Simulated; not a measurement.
`B[S][ZnH]` + `N=CO` → `O/C=[N]/[ZnH]` + `BS` at 400 K and 1 bar (ligand exchange at a Zn–S bond).

Computed with an electronic-structure code on PBE0-D4/def2-TZVP structures; ΔE is electronic, products minus reactants. CCSD(T)/CBS adds triple-zeta CCSD(T) − MP2 to the extrapolated MP2 energy (def2 sets, frozen cores). This one scheme is used for every species. Scalar relativity is left out up to krypton. One conformer a species, not always the lowest.

| species | CCSD(T)/CBS energy (Eh) | H − E (kJ/mol) | S (J/(mol·K)) |
| --- | --- | --- | --- |
| `B[S][ZnH]` | -2202.78318 | 99.3 | 329.5 |
| `N=CO` | -169.71775 | 138.6 | 266.1 |
| `O/C=[N]/[ZnH]` | -1948.09320 | 135.1 | 332.5 |
| `BS` | -424.38198 | 95.9 | 260.4 |

H − E and S are ideal-gas, rigid-rotor, harmonic terms from PBE0-D4/def2-TZVP, for one conformer and one mirror image of each species. 1 Eh = 2625.50 kJ/mol, R = 8.31446 J/(mol·K).

Problem. By hand: ΔE, ΔH, ΔS and ΔG.

Solution. ΔE = (-1948.09320) + (-424.38198) − (-2202.78318) − (-169.71775) = 0.02575 Eh = 67.6 kJ/mol. Δ(H − E) = 135.1 + 95.9 − 99.3 − 138.6 = -6.9, so ΔH = 60.7 kJ/mol. ΔS = 332.5 + 260.4 − 329.5 − 266.1 = -2.7 J/(mol·K). ΔG = 60.7 − 400 × (-2.7)/1000 = 61.8 kJ/mol.

Problem. By hand: the equilibrium constant, and the temperature at which ΔG would vanish if ΔH and ΔS stayed fixed.

Solution. log₁₀ K = −ΔG/(RT ln 10) = -8.1. ΔH and −TΔS have one sign here, so there is no such temperature. One of them is within its doubt of zero, so this could turn.

The number of gas molecules stays the same, so ΔS is small and ΔH decides. A doubt of 5 kJ/mol in ΔE shifts log₁₀ K by 0.7 here. Other conformers and mirror images would add mixing entropy, several J/(mol·K) or more a flexible species. These are equilibria of isolated gas molecules and say nothing of rates. Largest T1 diagnostic: 0.017 (customary marks: 0.02 for closed shells, 0.045 for open ones).

Wall times of runs on species here (5 to 7 atoms): PBE0-D4/def2-TZVP relaxation (4 runs), 4.1 to 28 s each; PBE0-D4/def2-TZVP vibrational analysis (4 runs), 8 to 69 s each. They ran on 2 threads of various AMD EPYC, Arm Neoverse and Intel Xeon processors. The hosts were shared with other jobs. The program was a development build.
